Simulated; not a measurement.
A set of 12 reactions (ligand exchange), with CCSD(T)/CBS values in kJ/mol:

| reaction | ΔE |
| --- | --- |
| `[SiH3][SiH2][SiH2][SiH2][GeH2][SiH3]` + `N[SiH2]O[SiH3]` → `[SiH3]N[SiH2]O[SiH3]` + `[SiH3][SiH2][SiH2][SiH2][GeH3]` | -29.4 |
| `[SiH3]BS[SiH3]` + `NBO` → `NBO[SiH3]` + `BS[SiH3]` | -99.5 |
| `F[C](F)(F)[Ge]([Cl])([Cl])[Cl]` + `CCNC` → `CC[N](C)[Ge]([Cl])([Cl])[Cl]` + `FC(F)F` | -84.5 |
| `F[Si@@H](Cl)[Si@@H](F)Cl` + `N=C=O` → `O=C=N[SiH](F)Cl` + `F[SiH2]Cl` | -123.0 |
| `C=C[CH2][GeH2][F]` + `C[SeH]` → `C[Se][GeH2][F]` + `C=CC` | -69.9 |
| `FC1=CB1[SiH3]` + `[OH][Al]([F])[F]` → `[F][Al]([F])[O][SiH3]` + `FC1=CB1` | -107.9 |
| `C#CCC[SiH3]` + `[OH][In]([OH])[SH]` → `[OH][In]([SH])[O][SiH3]` + `C#CCC` | -116.9 |
| `N[Si](F)([SiH3])S` + `N=C=O` → `O=C=N[SiH3]` + `N[SiH](F)S` | -93.2 |
| `[SiH3][O][GeH2][SH]` + `CB(O)S` → `CB(S)O[SiH3]` + `[OH][GeH2][SH]` | 15.8 |
| `C[CH](C)[MgH]` + `[SiH3]N[SiH3]` → `[MgH][N]([SiH3])[SiH3]` + `CCC` | -151.3 |
| `FB(F)O[SiH3]` + `N=C[SeH]` → `[SiH3]/N=C\[SeH]` + `OB(F)F` | 41.6 |
| `[SiH3][S][SnH3]` + `[SiH3][AlH][SH]` → `[SiH3][AlH][S][SiH3]` + `[SH][SnH3]` | 2.9 |

Calculated with an electronic-structure code (gas phase, PBE0-D4/def2-TZVP geometries, no zero-point term in ΔE). CCSD(T)/CBS adds triple-zeta CCSD(T) − MP2 to the extrapolated MP2 energy (def2 sets, frozen cores). This one scheme is used for every species. Functionals use def2-TZVPP. B3LYP here is the variant with VWN-RPA as its local correlation; programs differ in this. Elements past krypton have def2 core potentials. For Ge, In, Mg, Se, Sn outer-core shells are correlated without core-valence functions, which leaves a few kJ/mol of doubt a bond. Scalar relativity is left out up to krypton. One conformer a species, not always the lowest.

(1) Give the mean, mean absolute and largest difference (level minus CCSD(T)/CBS, kJ/mol) for: PBE0-D4, B3LYP-D4, ωB97X-V, B2PLYP, PBE, r2SCAN, PBE0, B3LYP, HF/def2-TZVPP, MP2/def2-TZVPP, CCSD(T)/def2-TZVPP, HF/def2-QZVPP, MP2/CBS(def2), CCSD/CBS(def2). (Best estimate.)

The largest T1 diagnostic in the set is 0.018, for `N=C=O` (customary mark 0.02).

CCSD(T)/CBS is a level of theory with its own doubt, and the functionals carry their triple-zeta basis error, so these figures describe this set and don't rank the functionals.

Results:

(1) The calculation gave: 
| level | mean | mean absolute | largest |
| --- | --- | --- | --- |
| PBE0-D4 | 7.0 | 9.5 | 15.3 |
| B3LYP-D4 | 1.2 | 3.5 | 12.1 |
| ωB97X-V | 2.3 | 2.9 | 11.3 |
| B2PLYP | -1.3 | 3.9 | 10.3 |
| PBE | 12.2 | 15.3 | 29.4 |
| r2SCAN | 2.8 | 5.0 | 19.6 |
| PBE0 | 7.2 | 9.0 | 19.9 |
| B3LYP | 1.5 | 4.7 | 23.6 |
| HF/def2-TZVPP | -11.9 | 16.3 | -33.1 |
| MP2/def2-TZVPP | -3.9 | 4.4 | -11.6 |
| CCSD(T)/def2-TZVPP | 0.3 | 1.3 | 2.8 |
| HF/def2-QZVPP | -13.0 | 17.5 | -34.4 |
| MP2/CBS(def2) | -4.2 | 4.3 | -9.9 |
| CCSD/CBS(def2) | -1.4 | 2.5 | -5.2 |

Wall times of runs on species here (4 to 20 atoms): PBE0-D4/def2-TZVPP single point (47 runs), 0.65 to 13 s each on 2 to 4 threads, plus one NVIDIA H100 GPU for 5 of the runs; wB97X-V/def2-TZVPP single point (47 runs), 1.8 to 19 s each on 2 to 4 threads, plus one NVIDIA H100 GPU for 5 of the runs; PBE0-D4/def2-TZVP relaxation (47 runs), 3.8 s to 4 min each on 2 to 4 threads, plus one NVIDIA H100 GPU for 5 of the runs; PBE0-D4/def2-TZVP vibrational analysis (40 runs), 11 s to 5.2 min each on 2 to 4 threads, plus one NVIDIA H100 GPU for 2 of the runs. They ran on various AMD EPYC, Arm Neoverse and Intel Xeon processors (where recorded). Some hosts and some GPUs were shared with other jobs. The program was a development build.
